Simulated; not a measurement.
Consider the ligand exchange at a B–C bond: `BC(O)O` + `CCN` → `BNCC` + `OCO`.

Calculated with an electronic-structure code (gas phase, PBE0-D4/def2-TZVP geometries, no zero-point term in ΔE). CCSD(T)/CBS adds triple-zeta CCSD(T) − MP2 to the extrapolated MP2 energy (def2 sets, frozen cores). This one scheme is used for every species. Functionals use def2-TZVPP. B3LYP here is the variant with VWN-RPA as its local correlation; programs differ in this. Each species was taken in one conformer, which may not be the lowest. Close contacts that the SMILES don't draw, and that count in the energies: O···B 1.66 Å in `BC(O)O`.

`BC(O)O`:

Z-matrix (Å, degrees):
```
B
O 1 1.660
C 1 1.545 2 58.4
H 1 1.198 2 110.9 3 -111.3
H 1 1.193 2 109.5 3 112.4
H 2 0.964 1 109.3 3 100.8
O 3 1.348 1 121.9 2 99.2
H 3 1.091 1 122.3 2 -93.8
H 7 0.963 3 110.7 1 -158.6
```

`CCN`:

```xyz
10

C     0.398    0.972   -0.220
C     0.386   -0.511    0.120
N    -0.928   -1.119    0.250
H     1.419    1.356   -0.301
H    -0.118    1.553    0.549
H    -0.106    1.158   -1.173
H     0.925   -0.677    1.058
H     0.938   -1.068   -0.644
H    -1.451   -1.013   -0.611
H    -1.463   -0.650    0.972
```

`BNCC`:

Z-matrix (Å, degrees):
```
C
N 1 1.448
C 1 1.517 2 112.7
H 1 1.092 2 107.3 3 -121.6
H 1 1.097 2 109.8 3 122.5
B 2 1.383 1 127.1 3 117.0
H 2 1.009 1 113.6 3 -61.7
H 3 1.094 1 111.1 2 59.7
H 3 1.092 1 110.7 2 -60.3
H 3 1.093 1 110.7 2 179.3
H 6 1.197 2 118.9 1 -179.2
H 6 1.199 2 118.9 1 0.9
```

`OCO`:

Cartesian coordinates in Å:
```
O -0.942 -0.026 -0.773
C -0.081 -0.269 0.299
O 1.084 0.499 0.247
H -1.208 0.898 -0.736
H 0.132 -1.342 0.260
H -0.544 -0.023 1.260
H 1.558 0.263 -0.557
```

**Question.** Is it downhill or uphill in electronic energy at CCSD(T)/CBS, and by how much? (An estimate is asked.)

**Answer.** The calculation gave: Downhill: ΔE = -168.4 kJ/mol.

**Question.** What do these levels give: B3LYP-D4, ωB97X-V, PBE0, HF/def2-TZVPP, SCS-MP2/def2-TZVPP, HF/def2-QZVPP? (An estimate is asked.)

**Answer.** The calculation gave: B3LYP-D4 -171.6, ωB97X-V -164.9, PBE0 -162.1, HF/def2-TZVPP -198.9, SCS-MP2/def2-TZVPP -171.3, HF/def2-QZVPP -199.5 kJ/mol.

Largest T1 diagnostic among the species: 0.013.

In def2-TZVPP, CCSD(T) changes the Hartree–Fock value by +31.3 kJ/mol (the triples alone add +5.2 kJ/mol) and MP2 changes it by +31.6 kJ/mol. From PBE to PBE0 (25 % exact exchange), in def2-TZVPP and without D4, ΔE moves by −9.1 kJ/mol.

Wall-clock times of runs on species here (7 to 12 atoms): PBE0-D4/def2-TZVPP single point (4 runs), 1 to 3.3 s each; B3LYP-D4/def2-TZVPP single point (4 runs), 1.3 to 5.5 s each; wB97X-V/def2-TZVPP single point (4 runs), 2.7 to 10 s each; MP2/def2-QZVPP single point (3 runs), 8.5 to 32 s each; CCSD(T)/def2-TZVPP single point (4 runs), 12 s to 2.4 min each; PBE0-D4/def2-TZVP vibrational analysis (3 runs), 47 s to 2.9 min each. They ran on 2 threads of AMD EPYC 7R13 or Arm Neoverse V1 (where recorded). Some hosts were shared with other jobs. The program was a development build.
